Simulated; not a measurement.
Mulliken charges of `BrC1BC1` from B3LYP/def2-TZVPP (PBE0-D4/def2-TZVP geometry).

```tsv
atom	x (Å)	y (Å)	z (Å)	charge (e)
Br1	-1.519	1.429	-0.957	-0.104
C2	0.107	0.452	-0.622	-0.072
B3	0.407	0.377	0.870	-0.012
C4	-0.040	-0.874	0.124	-0.233
H5	0.794	0.526	-1.453	0.126
H6	0.651	0.960	1.868	0.073
H7	0.711	-1.608	-0.165	0.107
H8	-1.019	-1.319	0.279	0.116
```

Task: By hand: the dipole of these point charges (1 e Å = 4.8032 D).

Result: Σ q r = (0.260, -0.171, 0.073) e Å, of length 0.320 e Å = 1.54 D.

Task: How does the dipole of the full density compare? (An estimate is asked.)

Result: the program gave: (0.284, -0.238, 0.041) e Å, 1.79 D; the point charges give 0.86 times that, at 9° from its direction.

Point charges leave out the atoms' own dipoles, such as those of lone pairs, and Mulliken's split depends on the basis, so the close match here is no proof of good charges.

B3LYP here is the variant with VWN-RPA as its local correlation; programs differ in this.

Wall times of runs on this molecule (8 atoms): PBE0-D4/def2-TZVPP single point, 3.2 s; PBE0-D4/def2-TZVP relaxation, 47 s; PBE0-D4/def2-TZVP vibrational analysis, 2.2 min. They ran on 2 threads of Arm Neoverse V2. The hosts were shared, and the program was a development build.
